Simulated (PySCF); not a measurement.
NMR data simulated for an unnamed compound:

1H NMR (400 MHz, computed): δ 6.49 (s, 1H), 4.27 (s, 3H), 2.31 (sept, 1H), 2.24 (s, 3H), 1.10 (d, 6H).

13C{1H} NMR (computed): δ 163.7 (C), 128.5 (CH), 103.6 (C), 86.6 (C), 36.9 (CH), 25.1 (CH3), 6.1 (CH3).

Theory: PBE0/pcSseg-1 with gauge-including orbitals, geometry from GFN2-xTB, in PySCF 2.14.0 with density-fitted response routines (a single conformation, averaged over atoms made equivalent by symmetry, fast rotation or ring inversion, isolated molecule, non-relativistic Hamiltonian).

Referencing at the same level of theory: 1H, 13C against TMS.

Question: Which of these does the molecule contain: an OH group, an ester, a (CH3)2CH unit, a benzene ring, a Si–H bond, a non-aromatic C=C double bond?

Answer: 
- An OH group: no.
- An ester: no.
- A (CH3)2CH unit: yes (δC 25.1, 36.9; δH 1.10 (d), 2.31 (sept)).
- A benzene ring: no.
- A Si–H bond: yes (δH 4.27 (s)).
- A non-aromatic C=C double bond: yes.

The data belong to `InChI=1S/C8H14Si/c1-4-5-6-8(9)7(2)3/h6-7H,1-3,9H3/b8-6-`; they needn't prove each group on their own.

Carbon signals by region: 1 in the far downfield region (above 160 ppm), 2 in the sp2 and nitrile region (100–160 ppm), 1 at 50–100 ppm, 3 below 50 ppm. Above 160 ppm: 163.7, fully substituted alkene carbon.

Shifts are as computed. Against solution values, carbons near 30 ppm lie about +3 ppm off and those near 130 ppm about +5 ppm. Of 1211 compounds with measured shifts, 218 miss one by over three times the rms of a fit or turn the order of signals round; such compounds aren't used in these exercises. Multiplicities follow the n + 1 count of equivalent neighbours, as no J values were calculated; m marks all less simple cases, F and P coupling included.

The PBE0/pcSseg-1 NMR shielding run behind this (23 atoms in its input) needed 93 s of wall time on one thread of Arm Neoverse N1, with a peak memory of 1.1 GiB. The host was shared, so the time is rough.
